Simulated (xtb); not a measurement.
xtb input (GFN2-xTB):

```bash
xtb mol.xyz --gfn 2 --sp --chrg 0 --uhf 1
```
mol.xyz:
```
2

Pb    -0.00000000    -0.00000000    -1.11148383
I      0.00000000     0.00000000     1.71965423
```

Output:

```
-----------------------------------------------------------
     |                   =====================                   |
     |                           x T B                           |
     |                   =====================                   |
     |                         S. Grimme                         |
     |          Mulliken Center for Theoretical Chemistry        |
     |                    University of Bonn                     |
      -----------------------------------------------------------

   xtb is free software: you can redistribute it and/or modify it under
   the terms of the GNU Lesser General Public License as published by
   the Free Software Foundation, either version 3 of the License, or
   (at your option) any later version.

   xtb is distributed in the hope that it will be useful,
   but WITHOUT ANY WARRANTY; without even the implied warranty of
   MERCHANTABILITY or FITNESS FOR A PARTICULAR PURPOSE.  See the
   GNU Lesser General Public License for more details.

   Cite this work as:
   * C. Bannwarth, E. Caldeweyher, S. Ehlert, A. Hansen, P. Pracht,
     J. Seibert, S. Spicher, S. Grimme, WIREs Comput. Mol. Sci., 2020, 11,
     e01493. DOI: 10.1002/wcms.1493

   for GFN2-xTB:
   * C. Bannwarth, S. Ehlert and S. Grimme., J. Chem. Theory Comput., 2019,
     15, 1652-1671. DOI: 10.1021/acs.jctc.8b01176
   for GFN1-xTB:
   * S. Grimme, C. Bannwarth, P. Shushkov, J. Chem. Theory Comput., 2017,
     13, 1989-2009. DOI: 10.1021/acs.jctc.7b00118
   for GFN0-xTB:
   * P. Pracht, E. Caldeweyher, S. Ehlert, S. Grimme, ChemRxiv, 2019, preprint.
     DOI: 10.26434/chemrxiv.8326202.v1
   for GFN-FF:
   * S. Spicher and S. Grimme, Angew. Chem. Int. Ed., 2020, 59, 15665-15673.
     DOI: 10.1002/anie.202004239

   for ALPB and GBSA implicit solvation:
   * S. Ehlert, M. Stahn, S. Spicher, S. Grimme, J. Chem. Theory Comput.,
     2021, 17, 4250-4261. DOI: 10.1021/acs.jctc.1c00471

   for ddCOSMO and CPCM-X implicit solvation:
   * M. Stahn, S. Ehlert, S. Grimme, J. Phys. Chem. A,
     2023, XX, XXXX-XXXX. DOI: 10.1021/acs.jpca.3c04382

   for DFT-D4:
   * E. Caldeweyher, C. Bannwarth and S. Grimme, J. Chem. Phys., 2017,
     147, 034112. DOI: 10.1063/1.4993215
   * E. Caldeweyher, S. Ehlert, A. Hansen, H. Neugebauer, S. Spicher,
     C. Bannwarth and S. Grimme, J. Chem. Phys., 2019, 150, 154122.
     DOI: 10.1063/1.5090222
   * E. Caldeweyher, J.-M. Mewes, S. Ehlert and S. Grimme, Phys. Chem. Chem. Phys.
     2020, 22, 8499-8512. DOI: 10.1039/D0CP00502A

   for sTDA-xTB:
   * S. Grimme and C. Bannwarth, J. Chem. Phys., 2016, 145, 054103.
     DOI: 10.1063/1.4959605

   in the mass-spec context:
   * V. Asgeirsson, C. Bauer and S. Grimme, Chem. Sci., 2017, 8, 4879.
     DOI: 10.1039/c7sc00601b
   * J. Koopman and S. Grimme, ACS Omega 2019, 4, 12, 15120-15133.
     DOI: 10.1021/acsomega.9b02011

   for metadynamics refer to:
   * S. Grimme, J. Chem. Theory Comput., 2019, 155, 2847-2862
     DOI: 10.1021/acs.jctc.9b00143

   for SPH calculations refer to:
   * S. Spicher and S. Grimme, J. Chem. Theory Comput., 2021, 17, 1701-1714
     DOI: 10.1021/acs.jctc.0c01306

   for ONIOM refer to:
   * C. Plett, A. Katbashev, S. Ehlert, S. Grimme, M. Bursch,
     Phys. Chem. Chem. Phys., 2023, 25, 17860-17868. DOI: 10.1039/D3CP02178E

   for DIPRO refer to:
   * J. Kohn, N. Gildemeister, S. Grimme, D. Fazzi, A. Hansen,
     J. Chem. Phys., 2023, just accepted.

   for PTB refer to:
   * S. Grimme, M. Mueller, A. Hansen, J. Chem. Phys., 2023, 158, 124111.
     DOI: 10.1063/5.0137838

   with help from (in alphabetical order)
   P. Atkinson, C. Bannwarth, F. Bohle, G. Brandenburg, E. Caldeweyher
   M. Checinski, S. Dohm, S. Ehlert, S. Ehrlich, I. Gerasimov, C. Hölzer
   A. Katbashev, J. Kohn, J. Koopman, C. Lavigne, S. Lehtola, F. März, M. Müller,
   F. Musil, H. Neugebauer, J. Pisarek, C. Plett, P. Pracht, F. Pultar,
   J. Seibert, P. Shushkov, S. Spicher, M. Stahn, M. Steiner, T. Strunk,
   J. Stückrath, T. Rose, and J. Unsleber

   ID    Z sym.   atoms
    1   82 Pb     1
    2   53 I      2

           -------------------------------------------------
          |                Calculation Setup                |
           -------------------------------------------------

           -------------------------------------------------
          |                 G F N 2 - x T B                 |
           -------------------------------------------------

        Reference                      10.1021/acs.jctc.8b01176
      * Hamiltonian:
        H0-scaling (s, p, d)           1.850000    2.230000    2.230000
        zeta-weighting                 0.500000
      * Dispersion:
        s8                             2.700000
        a1                             0.520000
        a2                             5.000000
        s9                             5.000000
      * Repulsion:
        kExp                           1.500000    1.000000
        rExp                           1.000000
      * Coulomb:
        alpha                          2.000000
        third order                    shell-resolved
        anisotropic                    true
        a3                             3.000000
        a5                             4.000000
        cn-shift                       1.200000
        cn-exp                         4.000000
        max-rad                        5.000000

          ...................................................
          :                      SETUP                      :
          :.................................................:
          :  # basis functions                  14          :
          :  # atomic orbitals                  13          :
          :  # shells                            5          :
          :  # electrons                        11          :
          :  max. iterations                   250          :
          :  Hamiltonian                  GFN2-xTB          :
          :  restarted?                      false          :
          :  GBSA solvation                  false          :
          :  PC potential                    false          :
          :  electronic temp.          300.0000000     K    :
          :  accuracy                    1.0000000          :
          :  -> integral cutoff          0.2500000E+02      :
          :  -> integral neglect         0.1000000E-07      :
          :  -> SCF convergence          0.1000000E-05 Eh   :
          :  -> wf. convergence          0.1000000E-03 e    :
          :  Broyden damping             0.4000000          :
          :  net charge                          0          :
          :  unpaired electrons                  1          :
          ...................................................

 iter      E             dE          RMSdq      gap      omega  full diag
   1     -6.0994111 -0.609941E+01  0.115E+01    0.00       0.0  T
   2     -6.1392205 -0.398094E-01  0.954E+00    0.00       1.0  T
   3     -6.1458607 -0.664019E-02  0.545E+00    0.00       1.0  T
   4     -6.1446012  0.125951E-02  0.355E+00    0.00       1.0  T
   5     -6.1472946 -0.269348E-02  0.948E-01    0.00       1.0  T
   6     -6.1473925 -0.978470E-04  0.489E-01    0.00       1.0  T
   7     -6.1474035 -0.110332E-04  0.128E-01    0.00       1.0  T
   8     -6.1474099 -0.642100E-05  0.214E-02    0.00       3.3  T
   9     -6.1474099  0.754477E-08  0.588E-03    0.00      12.0  T
  10     -6.1474099 -0.914943E-08  0.159E-03    0.00      44.5  T
  11     -6.1474099 -0.489793E-09  0.878E-04    0.00      80.5  T
  12     -6.1474099 -0.444977E-09  0.424E-05    0.00    1668.1  T

   *** convergence criteria satisfied after 12 iterations ***

         #    Occupation            Energy/Eh            Energy/eV
      -------------------------------------------------------------
         1        2.0000           -0.9079101             -24.7055
         2        2.0000           -0.6945979             -18.9010
         3        2.0000           -0.4086917             -11.1211
         4        2.0000           -0.3856192             -10.4932
         5        2.0000           -0.3856192             -10.4932
         6        0.5000           -0.2741356              -7.4596 (HOMO)
         7        0.5000           -0.2741356              -7.4596 (LUMO)
         8                         -0.1173635              -3.1936
         9                          0.0796513               2.1674
        10                          0.0796513               2.1674
        11                          0.0989955               2.6938
       ...                                ...                  ...
        13                          0.2852981               7.7634
      -------------------------------------------------------------
                  HL-Gap            0.0000000 Eh            0.0000 eV
             Fermi-level           -0.3020065 Eh           -8.2180 eV

 SCC (total)                   0 d,  0 h,  0 min,  0.002 sec
 SCC setup                      ...        0 min,  0.000 sec (  3.390%)
 Dispersion                     ...        0 min,  0.000 sec (  1.107%)
 classical contributions        ...        0 min,  0.000 sec (  0.609%)
 integral evaluation            ...        0 min,  0.000 sec ( 15.258%)
 iterations                     ...        0 min,  0.001 sec ( 58.526%)
 molecular gradient             ...        0 min,  0.000 sec ( 15.897%)
 printout                       ...        0 min,  0.000 sec (  4.669%)

         :::::::::::::::::::::::::::::::::::::::::::::::::::::
         ::                     SUMMARY                     ::
         :::::::::::::::::::::::::::::::::::::::::::::::::::::
         :: total energy              -6.145849068476 Eh    ::
         :: gradient norm              0.010467685189 Eh/a0 ::
         :: HOMO-LUMO gap              0.000000000000 eV    ::
         ::.................................................::
         :: SCC energy                -6.147409946671 Eh    ::
         :: -> isotropic ES            0.019678841940 Eh    ::
         :: -> anisotropic ES          0.002142069898 Eh    ::
         :: -> anisotropic XC         -0.002602604836 Eh    ::
         :: -> dispersion             -0.001143626829 Eh    ::
         :: repulsion energy           0.001560878194 Eh    ::
         :: add. restraining           0.000000000000 Eh    ::
         :: total charge              -0.000000000000 e     ::
         :::::::::::::::::::::::::::::::::::::::::::::::::::::

           -------------------------------------------------
          |                Property Printout                |
           -------------------------------------------------

    * Orbital Energies and Occupations

         #    Occupation            Energy/Eh            Energy/eV
      -------------------------------------------------------------
         1        2.0000           -0.9079101             -24.7055
         2        2.0000           -0.6945979             -18.9010
         3        2.0000           -0.4086917             -11.1211
         4        2.0000           -0.3856192             -10.4932
         5        2.0000           -0.3856192             -10.4932
         6        0.5000           -0.2741356              -7.4596 (HOMO)
         7        0.5000           -0.2741356              -7.4596 (LUMO)
         8                         -0.1173635              -3.1936
         9                          0.0796513               2.1674
        10                          0.0796513               2.1674
        11                          0.0989955               2.6938
        12                          0.0989955               2.6938
        13                          0.2852981               7.7634
      -------------------------------------------------------------
                  HL-Gap            0.0000000 Eh            0.0000 eV
Note: The following floating-point exceptions are signalling: IEEE_DENORMAL
normal termination of xtb
             Fermi-level           -0.3020065 Eh           -8.2180 eV

     #   Z          covCN         q      C6AA      α(0)
     1  82 Pb       0.912     0.345   535.065    51.183
     2  53 I        0.912    -0.345   398.110    34.444

 Mol. C6AA /au·bohr⁶  :       1838.791331
 Mol. C8AA /au·bohr⁸  :     230481.383177
 Mol. α(0) /au        :         85.626400

Wiberg/Mayer (AO) data.
largest (>0.10) Wiberg bond orders for each atom

 ---------------------------------------------------------------------------
     #   Z sym  total        # sym  WBO       # sym  WBO       # sym  WBO
 ---------------------------------------------------------------------------
     1  82 Pb   0.957 --     2 I    0.957
     2  53 I    0.957 --     1 Pb   0.957
 ---------------------------------------------------------------------------

Topologies differ in total number of bonds
Writing topology from bond orders to xtbtopo.mol

molecular dipole:
                 x           y           z       tot (Debye)
 q only:        0.000       0.000      -1.843
   full:        0.000       0.000      -3.136       7.972
molecular quadrupole (traceless):
                xx          xy          yy          xz          yz          zz
 q only:        1.059       0.000       1.059       0.000       0.000      -2.119
  q+dip:        3.208       0.000       3.208       0.000       0.000      -6.417
   full:        2.673      -0.000       2.673       0.000       0.000      -5.347

           -------------------------------------------------
          | TOTAL ENERGY               -6.145849068476 Eh   |
          | GRADIENT NORM               0.010467685189 Eh/α |
          | HOMO-LUMO GAP               0.000000000000 eV   |
           -------------------------------------------------

------------------------------------------------------------------------
------------------------------------------------------------------------
 total:
 SCF:
```
